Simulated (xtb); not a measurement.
xtb was given this input:
```
$ xtb mol.xyz --gfn 2 --opt vtight --json

# file mol.xyz
2

O      0.61437299     0.00970774    -0.04794339
O     -0.56896041    -0.00245606     0.05198743
```

Problem. What does this run give for the total energy at the end of the optimisation, HOMO-LUMO gap, dipole moment?

Solution. 
```json
{
 "total_energy_at_the_end_of_the_optimisation": "-7.906752 Ha",
 "HOMO-LUMO gap": "0.00 eV",
 "dipole_moment": "0.00 D"
}
```
The input sets no unpaired electrons, though the ground state of O2 is a triplet. xtb spreads the two π* electrons evenly over the degenerate pair, so the zero gap lies between two half-filled levels and is no excitation energy of O2.
